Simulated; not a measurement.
The numbers below are computed, except where a source is named.
Mg+, configuration [Ne] 3s1 (the NIST ground configuration).

Level of theory: scalar-relativistic Kohn-Sham, r2SCAN, spin-polarised, spherical densities, finite nucleus; open shells are filled with parallel spins first; meta-GGA in the generalised Kohn-Sham scheme; Fermi nuclear charge, rms radius 3.057 fm (a radial shooting solver on a logarithmic mesh with Libxc functionals).

Energy parts (eV):
part                      energy
total                  -5444.985
kinetic                 5452.105
electron-nucleus      -12965.762
Hartree                 2511.649
exchange-correlation    -442.977

Orbitals (lengths in bohr, moments of r in powers of bohr; r(max) is where P^2 peaks; r(90%) holds 90 % of the orbital's charge):
orbital  occ.  eigenvalue (eV)   r(max)  r(90%)
1s up       1        -1277.975  0.08509   0.233
1s down     1        -1277.890  0.08510   0.233
2s up       1         -91.9247   0.5455    1.10
2s down     1         -91.8392   0.5458    1.10
2p up       3         -57.0441   0.4798    1.17
2p down     3         -56.9119   0.4800    1.16
3s up       1         -12.0723    2.373    4.16

The highest occupied level is 3s up at -12.072 eV. The density falls to 0.001 e/bohr^3 at r = 3.81 bohr. Spin moment in Bohr magnetons: 1. The electron density at the nucleus is 1160 e/bohr^3 (large components only).

Run time: the run behind this needed 0.17 s of wall time on one thread (processor not recorded).
